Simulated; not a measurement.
Og, 118 electrons, occupied as [Rn] 5f14 6d10 7s2 7p5.5 7d0.5 (fractional occupations, a model configuration). Method: scalar-relativistic Kohn-Sham, exchange-only B88, spin-polarised, spherical densities, finite nucleus; open shells are filled with parallel spins first (spin-orbit coupling, left out, can overturn this in heavy ions); Fermi nuclear charge, rms radius 6.14 fm (estimated from 0.836 A^(1/3) + 0.57 fm); computed with a radial shooting solver on a logarithmic mesh with Libxc functionals.

Radial electron density D(r) = 4 pi r^2 rho(r):

r (bohr)  D(r) (e/bohr)   spin D(r)
0.00107           101.0  -0.0000501
0.001286          116.4  -0.0000529
0.001546          132.5  -0.0000524
0.001858          148.7  -0.0000461
0.002233          164.1  -0.0000301
0.002685          177.7  0.00000129
0.003227          188.1   0.0000566
0.003879          194.1    0.000148
0.004662          194.6    0.000293
0.005604          189.5    0.000513
0.006736          179.8    0.000835
0.008033          168.7     0.00126
0.009656          159.4     0.00185
0.01161           157.7     0.00256
0.01395           167.9     0.00331
0.01677           190.7     0.00392
0.02016           220.3     0.00411
0.02423           245.0     0.00358
0.02912           252.2     0.00220
0.03501           237.4    0.000389
0.04208           211.8   -0.000720
0.05058           198.5    0.000218
0.0608            213.1     0.00336
0.07308           242.7     0.00632
0.08784           251.8     0.00558
0.1056            222.4     0.00129
0.1269            183.6  -0.0000926
0.1526            178.3     0.00605
0.1834            197.8      0.0116
0.2204            189.7     0.00583
0.2649            139.5   -0.000453
0.3185            94.11      0.0109
0.3828            85.40      0.0230
0.4601            88.51     0.00874
0.5531            75.58    -0.00266
0.6648            53.83      0.0276
0.7991            38.17      0.0569
0.9606            28.86      0.0276
1.155             21.09     -0.0142
1.388             14.19      0.0250
1.668             9.223       0.144
2.005             6.099       0.249
2.41              4.010       0.265
2.874             2.490       0.206
3.455             1.302       0.121
4.153            0.5561      0.0595
4.992            0.1925      0.0307
6               0.06211      0.0232
7.212           0.03097      0.0244
8.669           0.03015      0.0294
10.42           0.03586      0.0358
12.53           0.03704      0.0370
15.06           0.03071      0.0307
18.1            0.01966      0.0197
21.75          0.009398     0.00940
26.15          0.003246     0.00325
31.43         0.0007767    0.000777
37.78         0.0001221    0.000122

D(r) has 6 maxima, at r = 0.00434, 0.0282, 0.0837, 0.195, 0.446, 11.7 bohr, and minima at 0.0110, 0.0506, 0.142, 0.365, 7.94 bohr, inside which lie 1.76, 10.38, 30.18, 62.70, 117.59 electrons.

Cost: the run behind this took 0.62 s of wall time on one thread (processor not recorded).
